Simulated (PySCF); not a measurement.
The scaffold cyclopropyl-X carries different groups X. Isolated molecules, 0 K electronic values unless said otherwise. One relaxed conformer stands for each flexible species; it need not be the lowest. Strings in code marks are SMILES.

The S1–T1 gap (TDA) from two functionals at the same geometries (B3LYP-D3(BJ)/def2-TZVP), both in PySCF: PBE-D3(BJ)/def2-TZVP and B3LYP-D3(BJ)/def2-TZVP. B3LYP has the VWN-RPA correlation part, as in Gaussian. Excitations are Tamm–Dancoff values on a coarser integration grid. The basis has no diffuse functions, so Rydberg states are missing or too high.

```json
[
 {"species": "X = methoxy (`O(C)C1CC1` (C–O–C–C torsion 83°))", "B3LYP-D3(BJ)/def2-TZVP (eV)": "0.20"},
 {"species": "X = amino (`C1(CC1)N`)", "B3LYP-D3(BJ)/def2-TZVP (eV)": "0.35"},
 {"species": "X = silyl (`[SiH3]C1CC1`)", "B3LYP-D3(BJ)/def2-TZVP (eV)": "0.30"},
 {"species": "X = methylthio", "B3LYP-D3(BJ)/def2-TZVP (eV)": "0.49"},
 {"species": "X = vinyl (`C1CC1C=C` (C–C–C–C torsion 145°))", "B3LYP-D3(BJ)/def2-TZVP (eV)": "2.68"},
 {"species": "X = methylamino (`CNC1CC1` (C–N–C–C torsion 157°))", "B3LYP-D3(BJ)/def2-TZVP (eV)": "0.28"},
 {"species": "X = thioformyl (`S=CC1CC1` (S–C–C–C torsion 147°))", "B3LYP-D3(BJ)/def2-TZVP (eV)": "0.48"},
 {"species": "X = AlH2 (`[AlH2][CH]1CC1`)", "B3LYP-D3(BJ)/def2-TZVP (eV)": "0.27"}
]
```

### Question
What does PBE-D3(BJ)/def2-TZVP give for each?

### Answer

- X = methoxy (`O(C)C1CC1` (C–O–C–C torsion 83°)): 0.19
- X = amino (`C1(CC1)N`): 0.31
- X = silyl (`[SiH3]C1CC1`): 0.31
- X = methylthio: 0.46
- X = vinyl (`C1CC1C=C` (C–C–C–C torsion 145°)): 2.33
- X = methylamino (`CNC1CC1` (C–N–C–C torsion 157°)): 0.25
- X = thioformyl (`S=CC1CC1` (S–C–C–C torsion 147°)): 0.50
- X = AlH2 (`[AlH2][CH]1CC1`): 0.27
Over these rows, drawn at random from the members with no instability flagged (it was tested for open shells, ions and some series alone), PBE minus B3LYP-D3(BJ): mean -0.05 eV, from -0.35 eV to +0.02 eV.
